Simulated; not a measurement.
Values are calculated unless marked as measured or tabulated.
All-electron atom: the tellurium ion Te2+ in [Kr] 4d10 5s2 5p2 (the NIST ground configuration).

Code: a radial shooting solver on a logarithmic mesh with Libxc functionals. Model: Dirac Kohn-Sham, BP86, spin-unpolarised, spherical densities, finite nucleus; open shells fill j = l - 1/2 first; Fermi nuclear charge, rms radius 4.7423 fm.

Energy parts (eV):
total: -184950.594
kinetic: 195589.066
electron-nucleus: -448305.668
Hartree: 72574.141
exchange-correlation: -4808.133

Orbitals (lengths in bohr, moments of r in powers of bohr; r(max) is where P^2 peaks; r(90%) holds 90 % of the orbital's charge):
| orbital | occ. | eigenvalue (eV) | r(max) | <1/r> | r(90%) | small-component weight |
|---|---|---|---|---|---|---|
| 1s1/2 | 2 | -31629.54 | 0.01793 | 55.58 | 0.0500 | 3.66e-02 |
| 2s1/2 | 2 | -4865.119 | 0.1015 | 12.94 | 0.185 | 7.80e-03 |
| 2p1/2 | 2 | -4559.752 | 0.07794 | 12.93 | 0.165 | 7.83e-03 |
| 2p3/2 | 4 | -4285.141 | 0.08264 | 11.96 | 0.173 | 7.45e-03 |
| 3s1/2 | 2 | -983.6527 | 0.2928 | 4.603 | 0.473 | 2.29e-03 |
| 3p1/2 | 2 | -858.0424 | 0.2792 | 4.513 | 0.470 | 2.24e-03 |
| 3p3/2 | 4 | -806.8670 | 0.2897 | 4.275 | 0.486 | 2.13e-03 |
| 3d3/2 | 4 | -585.1952 | 0.2361 | 4.127 | 0.464 | 2.01e-03 |
| 3d5/2 | 6 | -574.4953 | 0.2391 | 4.065 | 0.469 | 1.98e-03 |
| 4s1/2 | 2 | -183.3605 | 0.7011 | 1.836 | 1.10 | 6.44e-04 |
| 4p1/2 | 2 | -140.1790 | 0.7214 | 1.724 | 1.17 | 5.82e-04 |
| 4p3/2 | 4 | -130.4454 | 0.7457 | 1.647 | 1.22 | 5.49e-04 |
| 4d3/2 | 4 | -61.5409 | 0.8055 | 1.384 | 1.47 | 4.07e-04 |
| 4d5/2 | 6 | -60.0666 | 0.8144 | 1.364 | 1.49 | 3.98e-04 |
| 5s1/2 | 2 | -32.6526 | 1.755 | 0.6582 | 2.86 | 1.13e-04 |
| 5p1/2 | 2 | -23.0112 | 1.995 | 0.5627 | 3.34 | 8.42e-05 |
| 5p3/2 | 0 | -21.9400 | 2.069 | 0.5412 | 3.45 | 7.90e-05 |
| 5d3/2 | 0 | -10.2225 | 2.966 | 0.3619 | 5.22 | 3.80e-05 |
| 6s1/2 | 0 | -10.1821 | 4.222 | 0.2824 | 6.56 | 2.81e-05 |
| 5d5/2 | 0 | -10.1271 | 2.994 | 0.3587 | 5.27 | 3.76e-05 |

The highest occupied level is 5p1/2 at -23.011 eV. For comparison, the ionisation energy in NIST's Atomic Spectra Database is 27.84 eV (measured). In exact Kohn-Sham theory the highest level is minus the ionisation energy, but local and semilocal functionals leave it too shallow, through self-interaction and a potential that decays too fast; potentials with the right tail come closer. The density falls to 0.001 e/bohr^3 at r = 3.88 bohr. The electron density at the nucleus is 2.281e+05 e/bohr^3. Summed over all electrons, <r^2> = 39.66 bohr^2, which gives a Langevin (diamagnetic) susceptibility term of -31.4 x 10^-6 cm^3/mol.

Beside tabulated values, note that spin-unpolarised runs miss the spin-polarisation part of the exchange energy of open shells.

Cost: the run behind this took 0.14 s of wall time on one thread (processor not recorded).
